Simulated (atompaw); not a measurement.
**americium (Am): PAW (atompaw) pseudisation with PBEsol, scalar-relativistic reference atom.**

atompaw 4.2.0.5 was run on this input:

```
Am 95
GGA-PBESOL scalarrelativistic loggrid 2001 logderivrange -6 5 276
7 7 6 5 0 0
7 0 1
7 1 0
6 2 0
5 3 7
0 0 0
c
c
c
c
c
v
v
c
c
c
c
v
v
c
c
c
v
c
v
3
3.00 2.90 2.85 2.85
n
n
y
-0.05
n
y
3.8
n
custom polynom2 7 10 vanderbiltortho besselshape
bessel
2.10
3.00
2.50
3.00
3.00
3.00
3.00
1.25
PWSCFOUT
UPFDX 0.0125d0 UPFXMIN -7.d0 UPFZMESH 95.d0
END
```

Command:

```bash
atompaw < Am.input > Am.log
```

The program printed (summary file):

```
Completed calculations for Am (AE)

 Exchange-correlation type: GGA, Perdew-Burke-Ernzerhof modified (PBEsol)

 Radial integration grid is logarithmic
 r0 =   7.3182042E-05 h =   6.9522940E-03   n =      2001 rmax =   8.0000000E+01

 Scalar relativistic calculation

 AEatom converged in  44 iterations
   nz     =  95.00
   delta  =       3.355841820531E-15

 All Electron Orbital energies:
  n  l      occupancy      energy
  1  0      2.0000000E+00 -9.2334634E+03
  2  0      2.0000000E+00 -1.7481783E+03
  3  0      2.0000000E+00 -4.4619559E+02
  4  0      2.0000000E+00 -1.1607329E+02
  5  0      2.0000000E+00 -2.6416592E+01
  6  0      2.0000000E+00 -4.2073720E+00
  7  0      1.0000000E+00 -6.6415733E-01
  2  1      6.0000000E+00 -1.4340746E+03
  3  1      6.0000000E+00 -3.5975695E+02
  4  1      6.0000000E+00 -8.7899003E+01
  5  1      6.0000000E+00 -1.7561455E+01
  6  1      6.0000000E+00 -2.1497879E+00
  7  1      0.0000000E+00 -3.6894608E-01
  3  2      1.0000000E+01 -2.8883386E+02
  4  2      1.0000000E+01 -6.0954276E+01
  5  2      1.0000000E+01 -8.6273720E+00
  6  2      0.0000000E+00 -4.9612673E-01
  4  3      1.4000000E+01 -3.2851833E+01
  5  3      7.0000000E+00 -6.4988553E-01

 Total energy
   Total                    :   -60765.85471881989361

 ---
 Completed calculations for Am (SC)

 Exchange-correlation type: GGA, Perdew-Burke-Ernzerhof modified (PBEsol)

 Radial integration grid is logarithmic
 r0 =   7.3182042E-05 h =   6.9522940E-03   n =      2001 rmax =   8.0000000E+01

 Scalar relativistic calculation

 SCatom converged in   4 iterations
   nz     =  95.00
   delta  =       7.863088335238E-16

 Valence Electron Orbital energies:
  n  l      occupancy      energy
   6  0      2.0000000E+00 -4.2073720E+00
   7  0      1.0000000E+00 -6.6415733E-01
   6  1      6.0000000E+00 -2.1497879E+00
   7  1      0.0000000E+00 -3.6894608E-01
   6  2      0.0000000E+00 -4.9612673E-01
   5  3      7.0000000E+00 -6.4988553E-01

 Total energy
   Total                    :   -60765.85471882893034
   Valence                  :    -1124.25219256527453

 PAW parameters:
       lmax =            3
         rc =    3.0057298732637454
        irc =         1529
   rc_shape =    2.9030389248227224
    rc_vloc =    2.8629516910402182
    rc_core =    2.8629516910402182
   Vloc: truncated form - Vps(r)=A.sin(qr)/r for r<rc
   Projector type: improved polynomial pseudization + Vanderbilt ortho.
   Bessel compensation charge shape zeroed at   2.9030E+00

 Number of basis functions     8
 No.   n  nodes  l      Energy         Cp coeff         Occ
  1    6    5    0   -0.4207372E+01 -0.3950467E+00  0.2000000E+01
  2    7    6    0   -0.6641573E+00  0.5100882E+01  0.1000000E+01
  3    6    4    1   -0.2149788E+01 -0.2674565E+01  0.6000000E+01
  4    7    5    1   -0.3689461E+00  0.4095960E+02  0.0000000E+00
  5    6    3    2   -0.4961267E+00 -0.3711443E+04  0.0000000E+00
  6  999    4    2   -0.5000000E-01 -0.3408041E+03  0.0000000E+00
  7    5    1    3   -0.6498855E+00 -0.6688925E+01  0.7000000E+01
  8  999    2    3    0.3800000E+01 -0.4398300E-01  0.0000000E+00

 Eigenvalues of overlap operator (in the basis of projectors):
    1        1.40453141E-01
    2        2.46648577E-01
    3        3.31108807E-01
    4        1.47563262E+00
    5        2.04190522E+01
    6        1.97685882E+03
    7        1.50716476E+04
    8        3.45236011E+05

 Orbital leakage outside PAW augmentation regions
   orb  is_core?  %out_of_sphere
   1 0    T           0.00
   2 0    T           0.00
   3 0    T           0.00
   4 0    T           0.00
   5 0    T           0.00
   6 0    F           0.31
   7 0    F          70.54
   2 1    T           0.00
   3 1    T           0.00
   4 1    T           0.00
   5 1    T           0.00
   6 1    F           3.35
   7 1    F          92.15
   3 2    T           0.00
   4 2    T           0.00
   5 2    T           0.00
   6 2    F          43.91
   4 3    T           0.00
   5 3    F           2.95

 Summary of PAW energies
   Total valence energy     :  -1124.25382415573972
   Smooth energy            :     20.10474772192837
   One center               :  -1144.35857187766806
   Smooth kinetic           :     11.09976867277943
   Vloc energy              :      9.58127344248463
   Smooth exch-corr         :     -5.91884972761329
   One-center xc            :   -980.38073661364842
```

The run took about 11 s on one core of a shared server CPU.
